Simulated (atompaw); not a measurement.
Plane-wave convergence, PAW (atompaw) potential for chlorine (Cl)

- Element: Cl (Z = 17)
- Generator: atompaw 4.2.0.5
- Type: PAW
- Functional: PBE
- Relativity: scalar-relativistic
- Frozen core: [Ne]
- Valence charge: 7
- Reference configuration: 3s1.5 3p5.5
- Partial waves: 3s (bound): rc 1.55 bohr; 3s channel at 1.2 Ry: rc 1.55 bohr; 3p (bound): rc 1.40 bohr; 3p channel at -0.3 Ry: rc 1.55 bohr
- Local potential: ultrasoft scheme with l = 2 at -0.5 Ry, radius 1.20 bohr
- Core correction: smooth core density matched at 0.85 bohr
- Augmentation charge: sinc compensation charge, radius 1.35 bohr; PAW radius 1.55 bohr; waves and projectors: custom polynom2 7 10 vanderbiltortho

The pseudo-atom Hamiltonian at the reference potential is diagonalised in spherical Bessel functions j_l(qr) that vanish at 20 bohr, with q² up to the cutoff. All-electron valence levels (Ry): 3s -1.5453, 3p -0.6520.

Q: How do the lowest levels (Ry) of each channel move with the cutoff, and are there ghosts?

A:

| cutoff (Ry) | s #1 | s #2 | p #1 | p #2 | d #1 | f #1 | f #2 | Σ f·Δε (mRy) |
| --- | --- | --- | --- | --- | --- | --- | --- | --- |
| 8 | -1.5436 | -0.0257 | -0.5755 | 0.0353 | 0.0746 | 0.1189 | 0.2554 | 423.3 |
| 10 | -1.5438 | -0.0258 | -0.6156 | 0.0345 | 0.0746 | 0.1189 | 0.2554 | 202.8 |
| 15 | -1.5444 | -0.0258 | -0.6492 | 0.0338 | 0.0745 | 0.1189 | 0.2554 | 17.2 |
| 18 | -1.5450 | -0.0258 | -0.6513 | 0.0337 | 0.0745 | 0.1189 | 0.2554 | 4.4 |
| 25 | -1.5453 | -0.0258 | -0.6520 | 0.0337 | 0.0744 | 0.1189 | 0.2554 | 0.2 |
| 30 | -1.5453 | -0.0258 | -0.6520 | 0.0337 | 0.0744 | 0.1189 | 0.2554 | 0.1 |
| 400 | -91.0242 | -1.5453 | -0.6520 | 0.0337 | 0.0743 | 0.1189 | 0.2554 | 0.0 |

Result: ghost state, extra bound levels that the all-electron valence spectrum of the same l lacks: s at -1238.4 eV (a true bound ghost makes a file unfit for plane-wave use); 10 mRy is reached at 18 Ry and 1 mRy at 21 Ry.

Cost: the atompaw run behind this took 1.8 s of wall time on one thread (processor not recorded).
